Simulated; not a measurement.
`CB[SiH2][SiH2][AlH2]` + NH₃ → `N[SiH2][AlH2]` + `CB[SiH3]`  (cleavage of the Si–Si bond)

Isolated molecules relaxed with PBE0-D4/def2-TZVP; ΔE leaves out vibrations. CCSD(T)/CBS adds triple-zeta CCSD(T) − MP2 to the extrapolated MP2 energy (def2 sets, frozen cores). This one scheme is used for every species. One conformer a species, not always the lowest.

```tsv
species	CCSD(T)/CBS(def2) energy (Eh)
`CB[SiH2][SiH2][AlH2]`	-888.99512
NH₃	-56.50880
`N[SiH2][AlH2]`	-589.40062
`CB[SiH3]`	-356.10570
```

Work out ΔE.

ΔE = (-589.40062) + (-356.10570) − (-888.99512) − (-56.50880) = -0.00240 Eh = -6.3 kJ/mol.

Largest T1 diagnostic among the species: 0.014.

The D4 term adds +16.0 kJ/mol with B3LYP and +9.1 kJ/mol with PBE0; it sums over pairs of atoms, weighted by their polarisabilities, and B3LYP, whose exchange is more repulsive, gets the larger term. Leaving LDA and LC-ωPBE aside and taking each functional with its dispersion term where it has one, the values, not all of them listed here, spread over 34.5 kJ/mol, from B2PLYP to PBE-D4. LDA lies +11.5 kJ/mol from PBE without D4. In def2-TZVPP, CCSD(T) changes the Hartree–Fock value by +45.0 kJ/mol (the triples alone add +7.7 kJ/mol) and MP2 changes it by +42.0 kJ/mol.

B3LYP here is the variant with VWN-RPA as its local correlation; programs differ in this.

Wall-clock times of runs on species here (4 to 15 atoms): PBE-D4/def2-TZVPP single point (4 runs), 1.1 to 4.2 s each; PBE0-D4/def2-TZVP vibrational analysis (4 runs), 7.5 s to 5.3 min each. They ran on 2 to 4 threads of various AMD EPYC and Arm Neoverse processors (where recorded). Some hosts were shared, and the program was a development build.
